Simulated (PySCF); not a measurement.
ClGaH4O2S, neutral, multiplicity 1. Atoms are numbered in the order given.

```xyz
9

Ga     0.3890    -0.2308     0.0000
Cl    -1.0133    -1.8950     0.0000
O      1.2164     0.2126     1.5352
H      1.0785    -0.4337     2.2392
O      1.2164     0.2126    -1.5352
H      1.0785    -0.4337    -2.2392
S     -1.0066     2.0006     0.0000
H     -0.1738     2.4133    -0.9860
H     -0.1738     2.4133     0.9860
```

The structure is a stationary point at B3LYP-D3(BJ)/def2-SVP. The structure was generated by enumeration; whether it is a known compound was not checked. Other conformers were not sampled.

Computed with PySCF with PBE/def2-TZVP.

Atomic charges (e):

```tsv
atom	Löwdin	IAO
Ga1	…	0.87
Cl2	0.14	-0.34
O3	-0.21	-0.76
H4	0.17	0.36
O5	-0.21	-0.76
H6	0.17	0.36
S7	…	-0.02
H8	…	0.15
H9	…	0.15
```

Question: Some entries are withheld; supply them. (Estimate from the structure and the level; the computed values follow.)

Answer: 
- Ga1, Löwdin: -0.51
- S7, Löwdin: 0.28
- H8, Löwdin: 0.08
- H9, Löwdin: 0.08
